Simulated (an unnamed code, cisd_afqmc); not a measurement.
Species: NaF, charge 0, singlet. NaF (SMILES [F][Na]).
B3LYP-D3(BJ)/def2-TZVP minimum from the unnamed code:
```
Na
F 1 1.9271
```

Atomisation energy term by term, kcal/mol (programs: unnamed code, cisd_afqmc). Radicals and triplets start from unrestricted determinants; spin-orbit coupling is neglected. Correlated methods leave the cores frozen. No relativity. The Monte Carlo rows (phaseless AFQMC, CISD trial, step 0.005/hartree) carry one-sigma bars that omit the constraint's bias. Outlying blocks are dropped, and bars are widened where a walk drifts. Over all cases where full CI ran beside it in this data, AFQMC minus full CI had a median of +0.1 mEh and passed +0.4 mEh in a tenth of the cases. CBS(X,Y): correlation extrapolated as X^-3, Hartree-Fock from the larger set. A bracket is a step between two methods taken in the basis named. Full CI freezes restricted core orbitals, also for open shells; the composite that ends in it estimates full CI at the basis-set limit. Where a partner has so few electrons that a lower coupled-cluster level is exact, that level stands in.

```tsv
term	basis	kcal/mol
Hartree-Fock	def2-QZVPP	66.74
CCSD correlation	CBS(def2-TZVPP,def2-QZVPP)	45.34
(T)	CBS(def2-TZVPP,def2-QZVPP)	3.46
CCSDT(Q) - CCSD(T)	def2-QZVPP	0.00
FCI - CCSDT(Q)	def2-SVP	-0.04
minus zero-point energy	B3LYP-D3(BJ)/def2-TZVP, harmonic	-0.77
sum: D0		114.7
```

The step beyond CCSD(T) by other levels: FCI in def2-SVP 0.29; CCSDTQ in def2-SVP 0.28; AFQMC/CISD in def2-SVP 0.44 ± 0.17; CCSDT(Q) in def2-SVP 0.33; CCSDTQ in def2-TZVPP 0.03; AFQMC/CISD in def2-TZVPP 0.04 ± 0.20; CCSDT(Q) in def2-TZVPP 0.06 kcal/mol.
